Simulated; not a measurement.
Reactions of `FC(F)C#CC(F)F`.

Calculated with an electronic-structure code (gas phase, PBE0-D4/def2-TZVP geometries, no zero-point term in ΔE). CBS: MP2 limit from def2 TZ/QZ plus the TZ coupled-cluster correction, frozen cores. This one scheme is used for every species. Double bonds are as drawn, so ΔE can hold a change between cis and trans. Functionals use def2-TZVPP. One conformer a species, not always the lowest.

```
                                     reaction  B97M-V (kJ/mol)
          `FC(F)C#CC(F)F` → `FC1=CC(F)(F)C1F`              -60
          `FC(F)C#CC(F)F` → `FC1(F)C=CC1(F)F`              -81
         `FC(F)C#CC(F)F` → `F/C=C/C(F)=C(F)F`              -53
  `FC(F)C#CC(F)F` + CH₄ → `CC#CC(F)F` + `FCF`              -11
`FC(F)C#CC(F)F` + `CF` → `FCC#CC(F)F` + `FCF`              -10
`FC(F)C#CC(F)F` → `FC1=C(F)[C@@H](F)[C@@H]1F`              -25
         `FC(F)C#CC(F)F` → `F/C=C(/F)C=C(F)F`              -65
        `FC(F)C#CC(F)F` → `F/C=C(F)/C(F)=C/F`              -29
         `FC(F)C#CC(F)F` → `C=C(F)C(F)=C(F)F`              -51
    `FC(F)C#CC(F)F` + H₂ → `FCC#CC(F)F` + H–F              -72
```

(1) Give the CCSD(T)/CBS values in the same order. (Estimate.)

Largest T1 diagnostic: 0.013, for `F/C=C(/F)C=C(F)F`.

## Answers

(1) The calculation gave: -46, -72, -26, -16, -12, -8, -34, -4, -19, -86 kJ/mol.

Wall times of runs on species here (2 to 10 atoms): PBE0-D4/def2-TZVPP single point (15 runs), 0.05 to 4 s each; CCSD(T)/def2-TZVPP single point (15 runs), 0.1 s to 11 min each. They ran on 2 to 8 threads of various AMD EPYC, Arm Neoverse and Intel Xeon processors (where recorded). Some hosts were shared, so the times are rough. The program was a development build.
